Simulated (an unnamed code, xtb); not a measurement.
PBE against PBE0 for InI3, multiplicity 1. Each level is taken at its own relaxed geometries (xtb for GFN2-xTB; the unnamed code for the rest; where no basis is named, def2-TZVP with def2 ECPs; DFT functionals carry a dispersion term only where D3 is named).

The structure compared is the lowest at PBE0 among those that both levels reach and that pass the checks made (modes over 15 cm⁻¹, clear bonding, no singlet with degenerate open orbitals and, where defined, T1 under 0.022 for singlets or 0.03 for open shells and <S²> within 0.1 of the pure value). Its geometry at PBE0:

```xyz
4

In     0.0000     0.0000     0.0000
I      2.4876    -0.4485    -0.7646
I     -0.9521    -1.1860     2.1590
I     -1.5355     1.6346    -1.3945
```
Charge 0, spin multiplicity 1.

| quantity | GFN2-xTB | PBE | PBE0 | PBE − PBE0 |
|---|---|---|---|---|
| I[I]1[In][I]1 (Cs) above [I][In]([I])[I] (D3h) (kcal/mol) | - | 27.3 | 36.3 | -9.0 |
| mean I–In bond (Å) | 2.702 | 2.669 | 2.641 | +0.028 |
| highest mode (cm⁻¹) | 251 | 217 | 230 | -13 |
| harmonic zero-point energy (kcal/mol) | 1.14 | 1.03 | 1.10 | -0.06 |

A dash: that level gave no like point that passes the checks.

Energy differences are electronic, without zero-point terms. The ab initio and DFT runs are restricted. Only some starts were tried; other isomers or loose complexes may lie lower. Modes are matched by rank, not by symmetry. 

PBE0 is itself an approximate functional, so these are differences between two approximations. Differences are taken before rounding.
Bonds are judged by distance (1.2 times the sum of covalent radii, 1.32 for bridging hydrogen, 1.5 where pieces are held stiffly; atoms across a flat four-ring of two O, N, S or halogen bridges, and doubly bridged s-block atoms, are not joined).
